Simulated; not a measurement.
Reactions of `[GeH3][CH]1[SiH2][SiH2]1`.

Calculated with an electronic-structure code (gas phase, PBE0-D4/def2-TZVP geometries, no zero-point term in ΔE). CBS: MP2 limit from def2 TZ/QZ plus the TZ coupled-cluster correction, frozen cores. This one scheme is used for every species. For Ge outer-core shells are correlated without core-valence functions, which leaves a few kJ/mol of doubt a bond. Scalar relativity is left out up to krypton. One conformer a species, not always the lowest.

Task: Order these by ΔE at CCSD(T)/CBS, lowest first. (Estimate.)
A. `[GeH3][CH]1[SiH2][SiH2]1` + NH₃ → `NC1[SiH2][SiH2]1` + GeH₄
B. `[GeH3][CH]1[SiH2][SiH2]1` + `CCl` → `Cl[CH2][GeH3]` + `C1[SiH2][SiH2]1`
C. `[GeH3][CH]1[SiH2][SiH2]1` → `[SiH3][SiH]1[CH2][GeH2]1`
D. `[GeH3][CH]1[SiH2][SiH2]1` + `NBS` → `NB[S][GeH3]` + `C1[SiH2][SiH2]1`
E. `[GeH3][CH]1[SiH2][SiH2]1` → `C1[SiH2][SiH2]1` + `[GeH2]`
F. `[GeH3][CH]1[SiH2][SiH2]1` + `C=C=C` → `C=C=[CH][GeH3]` + `C1[SiH2][SiH2]1`
G. `[GeH3][CH]1[SiH2][SiH2]1` + `N[SiH](F)Cl` → `F[SiH](Cl)[NH][GeH3]` + `C1[SiH2][SiH2]1`

Result: D (-32.8 kJ/mol), C (-12.4 kJ/mol), G (+0.7 kJ/mol), F (+12.8 kJ/mol), B (+31.8 kJ/mol), A (+111.5 kJ/mol), E (+181.8 kJ/mol).

Largest T1 diagnostic: 0.013, for `C1[SiH2][SiH2]1`.

Wall times of runs on species here (3 to 12 atoms): PBE0-D4/def2-TZVP relaxation (15 runs), 2.4 to 86 s each; PBE0-D4/def2-TZVP vibrational analysis (11 runs), 3 s to 4.7 min each. They ran on 2 to 4 threads of various AMD EPYC, Arm Neoverse and Intel Xeon processors (where recorded). Some hosts were shared, and the program was a development build.
